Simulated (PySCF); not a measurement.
Isomers of C4H10NPSi.

All values: PBE0/pcSseg-1 (PySCF) at GFN2-xTB geometries, gas phase, one conformer each.

Question: Rank by LUMO energy, lowest first.
A. `[PH2:1][SiH2:2]/[N:3]=[CH:4]/[CH:5]1[CH2:6][CH2:7]1` with H–P1–Si2–N3 66° and 159°, P1–Si2–N3–C4 108°, N3–C4–C5–C6 -146°
B. `[CH3:1][Si@@H:2]([PH2:3])[C:4]#[C:5][CH2:6][NH2:7]` with C1–Si2–P3–H 168° and 76°, C5–C6–N7–H 58° and -60°
C. `[CH2:1]=[CH:2][CH2:3]/[CH:4]=[N:5]/[SiH2:6][PH2:7]` with C1–C2–C3–C4 -22°, C2–C3–C4–N5 120°, C4–N5–Si6–P7 103°, N5–Si6–P7–H 156° and 63°
D. `[CH2:1]=[CH:2][C:3](=[CH2:4])[Si@@H:5]([NH2:6])[PH2:7]` with C1–C2–C3–C4 -174°, C2–C3–Si5–N6 64°, C3–Si5–N6–H 165° and -51°, C3–Si5–P7–H -80° and -172°

Answer: D (-1.01 eV), C (-0.82 eV), A (-0.69 eV), B (-0.09 eV).

All values together:

```
             SMILES  μ (D)  HOMO (eV)  LUMO (eV)  lowest IAO charge (e)  highest IAO charge (e)  lowest Hirshfeld charge (e)  highest Hirshfeld charge (e)
  P[SiH2]/N=C/C1CC1   2.22      -6.96      -0.69             -0.564 (N)             +0.730 (Si)                   -0.249 (N)                   +0.305 (Si)
   C[Si@@H](P)C#CCN   0.72      -7.04      -0.09             -0.710 (C)             +0.759 (Si)                   -0.234 (N)                   +0.329 (Si)
   C=CC/C=N/[SiH2]P   1.57      -7.01      -0.82             -0.550 (N)             +0.727 (Si)                   -0.239 (N)                   +0.309 (Si)
C=CC(=C)[Si@@H](N)P   2.08      -7.00      -1.01             -0.842 (N)             +0.853 (Si)                   -0.320 (N)                   +0.331 (Si)
```

Conformers: `[PH2:1][SiH2:2]/[N:3]=[CH:4]/[CH:5]1[CH2:6][CH2:7]1` with H–P1–Si2–N3 66° and 159°, P1–Si2–N3–C4 108°, N3–C4–C5–C6 -146°; `[CH3:1][Si@@H:2]([PH2:3])[C:4]#[C:5][CH2:6][NH2:7]` with C1–Si2–P3–H 168° and 76°, C5–C6–N7–H 58° and -60°; `[CH2:1]=[CH:2][CH2:3]/[CH:4]=[N:5]/[SiH2:6][PH2:7]` with C1–C2–C3–C4 -22°, C2–C3–C4–N5 120°, C4–N5–Si6–P7 103°, N5–Si6–P7–H 156° and 63°; `[CH2:1]=[CH:2][C:3](=[CH2:4])[Si@@H:5]([NH2:6])[PH2:7]` with C1–C2–C3–C4 -174°, C2–C3–Si5–N6 64°, C3–Si5–N6–H 165° and -51°, C3–Si5–P7–H -80° and -172°.

Timing: 4 timed runs behind this (PBE0/pcSseg-1 NMR shielding; inputs of 17 atoms) took 34 to 53 s of wall time each, on one thread of Arm Neoverse N1 or Arm Neoverse V1. The hosts were shared, so the times are rough.
